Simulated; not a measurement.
The numbers below are computed, except where a source is named.
Level of theory: scalar-relativistic Kohn-Sham, PBEsol, spin-polarised, spherical densities, finite nucleus; open shells are filled with parallel spins first (spin-orbit coupling, left out, can overturn this in heavy ions); Fermi nuclear charge, rms radius of each element as measured or else 0.836 A^(1/3) + 0.57 fm (a radial shooting solver on a logarithmic mesh with Libxc functionals). Each species is in its NIST ground configuration. Rank Po, Pa, Pb, At, Fr, Rn, Tl, Bi, Th, Ra, U, Ac by Delta-SCF ionisation energy (eV), largest first.

Answer. Rn 11.624, At 9.991, Bi 8.566, Po 8.218, Pb 7.028, Th 6.554, U 5.762, Pa 5.691, Tl 5.317, Ra 5.277, Ac 5.268, Fr 4.112.

Cost: 24 timed runs behind this needed 0.31 to 0.38 s of wall time each (median 0.34 s), on one thread (processor not recorded).
